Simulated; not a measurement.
## Ligand exchange: C4H9F + C3H9BO → C3H7FO + C4H11B

Species: C4H9F `CC(C)CF`, singlet; C3H9BO `CC(C)BO`, singlet; C3H7FO `CC(O)CF`, singlet; C4H11B `CBC(C)C`, singlet. The partners trade CH3 for OH: C–CH3 and B–OH bonds give way to C–OH and B–CH3.

Shapes, held fixed at every level: PBE0-D4/def2-TZVP. Flexible molecules stand in one conformer, not always the lowest. Programs: an electronic-structure code. Electronic energies: no zero-point or thermal term.

(1) Estimate ΔE of this reaction.

Results:

(1) The highest level, CCSD(T)/CBS estimate, gives ΔE = +171.6 kJ/mol; the levels span +164.0 to +173.2. The column of differences is taken from that level and isn't an error. No measured value is set beside it here. The CBS estimate extrapolates MP2 from def2-TZVPP and def2-QZVPP and adds CCSD(T) − MP2 in the triple-zeta set, cores frozen. Core time is wall time times threads, on shared x86 and Arm servers, and rough.

```csv
level,kind,ΔE (kJ/mol),less CCSD(T)/CBS estimate,core time (sum over the molecules)
PBE-D4/def2-TZVPP,GGA,+164.0,-7.6,49 s
r2SCAN-D4/def2-TZVPP,meta-GGA,+165.8,-5.8,84 s
B3LYP-D4/def2-TZVPP,global hybrid,+167.4,-4.2,90 s
wB97M-V/def2-TZVPP,range-separated hybrid,+167.5,-4.1,3.2 min
wB97X-V/def2-TZVPP,range-separated hybrid,+165.0,-6.6,2.3 min
CCSD(T)/def2-TZVPP,coupled cluster or CI,+173.2,+1.6,39 min
CCSD/def2-TZVPP,coupled cluster or CI,+172.3,+0.7,–
CCSD(T)/CBS estimate,coupled cluster or CI,+171.6,0.0,45 min
```

Timing: 26 of the runs behind this (inputs of 12 to 16 atoms) took 2.3 s to 4.8 min of wall time each (median 11 s), on 2 to 4 threads of Arm Neoverse V1 or Arm Neoverse V2 (where recorded), plus one NVIDIA H100 GPU for 2 of the runs. Some hosts and some GPUs were shared, and the program was a development build.
